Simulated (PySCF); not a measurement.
**Vertical excitation energies**

Compound: C6H9ClO2.
Z-matrix (Å and degrees, PBE0-D3(BJ)/def2-SVP geometry), rows numbered from 1:
```
C 
C   1  1.3360
C   2  1.4903  1  123.60
Cl  3  1.7942  2  111.44  1  -115.04
O   2  1.3728  1  127.32  3   179.17
C   5  1.3552  2  125.15  1    12.58
O   6  1.1979  5  124.72  2    -4.17
C   6  1.5043  5  109.50  2   175.86
C   8  1.5146  6  113.01  5  -178.44
H   1  1.0868  2  122.50  3  -179.58
H   1  1.0911  2  118.01  3     1.15
H   3  1.0990  2  110.63  1   126.73
H   3  1.0959  2  110.66  1     5.07
H   8  1.1032  6  107.13  5    57.70
H   8  1.1029  6  107.02  5   -54.35
H   9  1.0991  8  110.72  6  -179.99
H   9  1.0994  8  111.09  6   -59.52
H   9  1.0994  8  111.03  6    59.66
```

Computed with PySCF, TDDFT wB97X-D/def2-SVPD, vertical, gas phase, core orbitals frozen in the response.

Q: Predict the UV-vis stick spectrum at this level.

A: 

| state | E (eV) | λ (nm) | ν̃ (cm⁻¹) | f | main configurations (H = HOMO, L = LUMO) |
| --- | --- | --- | --- | --- | --- |
| S1 | 5.72 | 216.9 | 46110 | 0.0018 | H-1→L (56%), H-1→L+1 (30%) |
| S2 | 6.39 | 194.0 | 51560 | 0.222 | H→L (92%) |
| S3 | 6.91 | 179.6 | 55690 | 0.0039 | H-2→L (47%), H-2→L+1 (17%), H-3→L (12%) |
| S4 | 6.99 | 177.3 | 56400 | 0.027 | H-3→L (38%), H-2→L (19%), H-3→L+1 (11%) |
| S5 | 7.22 | 171.7 | 58240 | 0.102 | H→L+1 (80%) |
| S6 | 7.46 | 166.3 | 60150 | 0.091 | H→L+2 (71%), H→L+3 (15%) |
| S7 | 7.63 | 162.5 | 61520 | 0.0013 | H-1→L+1 (27%), H-1→L (24%), H-3→L (11%) |
| S8 | 8.22 | 150.9 | 66270 | 0.028 | H→L+4 (50%), H→L+7 (10%) |
| S9 | 8.27 | 149.9 | 66700 | 0.019 | H-1→L+2 (65%) |
| S10 | 8.28 | 149.7 | 66820 | 0.0097 | H-2→L+1 (21%), H-2→L (16%), H-2→L+2 (14%) |

Triplets (Tamm–Dancoff): T1 4.23 eV, H→L (82%); T2 5.25 eV, H-1→L (52%), H-1→L+1 (33%); T3 6.23 eV, H→L+1 (42%), H-5→L (11%), H-5→L+1 (8%); T4 6.34 eV, H-2→L (48%), H-2→L+1 (27%).

The lowest singlet comes at 217 nm (552 kJ/mol) in the ultraviolet; it is very weak; its leading configuration is HOMO-1→LUMO (56%). The most intense listed level is S2 at 6.39 eV (194 nm, f = 0.222), 0.68 eV above S1. Löwdin shares by element: HOMO carbon 64% or more, oxygen 15% or more, chlorine 5% (atoms not listed hold the other 16%); LUMO carbon 50% or more, chlorine 14% (atoms not listed hold the other 36%). The oscillator strengths of these states sum to 0.507; summed over the whole spectrum of an exact calculation they would give the number of electrons, 78 (Thomas–Reiche–Kuhn). Of the 10 states listed, 6 reach f = 0.01 and none stays under 0.0005. Weighted by f, the mean energy of these states is 7.00 eV. All these states lie below the vertical ionisation energy of 9.60 eV (ΔSCF). The window holds the lowest 10 singlets.

Time: 6.8 min wall. Hardware: one thread of an Arm Neoverse V1, shared host.

One conformer stands for the species.
